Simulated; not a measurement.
The numbers below are computed, except where a source is named.
The nuclear charge of neutral astatine is varied continuously with 85 electrons held in [Hg] 6p5. Code: a radial shooting solver on a logarithmic mesh with Libxc functionals. Model: Dirac Kohn-Sham, LDA (Slater exchange, Perdew-Wang correlation), spin-unpolarised, spherical densities, finite nucleus; open shells fill j = l - 1/2 first; Fermi nuclear charge, rms radius 5.5391 fm. By the Hellmann-Feynman theorem dE/dZ = E(electron-nucleus)/Z, the electronic potential at the nucleus (averaged over a nucleus of fixed radius).

| Z | E (hartree) | E(electron-nucleus)/Z (hartree) | HOMO | e(HOMO) (eV) | <r> HOMO (bohr) |
|---|---|---|---|---|---|
| 84.75 | -22736.6081 | -682.087 | 6p3/2 | -3.993 | 2.878 |
| 85 | -22907.5473 | -685.428 | 6p3/2 | -5.944 | 2.764 |
| 85.25 | -23079.3226 | -688.776 | 6p3/2 | -8.025 | 2.667 |
| 85.5 | -23251.9359 | -692.132 | 6p3/2 | -10.224 | 2.583 |
| 85.75 | -23425.3893 | -695.496 | 6p3/2 | -12.533 | 2.508 |
| 86 | -23599.6849 | -698.870 | 6p3/2 | -14.943 | 2.440 |

The central difference of E at Z = 85 is -685.429 hartree, to compare with the third column; the second derivative is -13.4 hartree.

Timing: 6 timed runs behind this took 0.16 to 0.17 s of wall time each (median 0.16 s), on one thread (processor not recorded).
